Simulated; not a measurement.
Problem. All-electron atom: the francium ion Fr+ in [Rn] (the NIST ground configuration). All-electron calculation, Dirac Kohn-Sham, Wu-Cohen GGA, spin-unpolarised, spherical densities, point nucleus. Program: a radial shooting solver on a logarithmic mesh with Libxc functionals.

Spin-orbit splittings of the eigenvalues, e(l+1/2) - e(l-1/2), with zeta = 2 splitting/(2l+1) and mean radii in bohr:

| shell | occ. | splitting (eV) | zeta (eV) | <r> j=l-1/2 | <r> j=l+1/2 |
|---|---|---|---|---|---|
| 2p | 6 | 2910 | 1940 | 0.05010 | 0.05967 |
| 3p | 6 | 660.4 | 440.3 | 0.1506 | 0.1679 |
| 3d | 10 | 137.5 | 55.02 | 0.1453 | 0.1505 |
| 4p | 6 | 167.1 | 111.4 | 0.3495 | 0.3850 |
| 4d | 10 | 31.07 | 12.43 | 0.3851 | 0.3960 |
| 4f | 14 | 7.619 | 2.177 | 0.3945 | 0.4002 |
| 5p | 6 | 35.86 | 23.91 | 0.7891 | 0.8719 |
| 5d | 10 | ? | ? | 1.017 | 1.050 |
| 6p | 6 | 4.639 | 3.093 | 2.042 | 2.318 |

Estimate the 5d splitting.

Solution. 4.968 eV (zeta = 1.987 eV).

The run behind this took 0.23 s of wall time on one thread (processor not recorded).
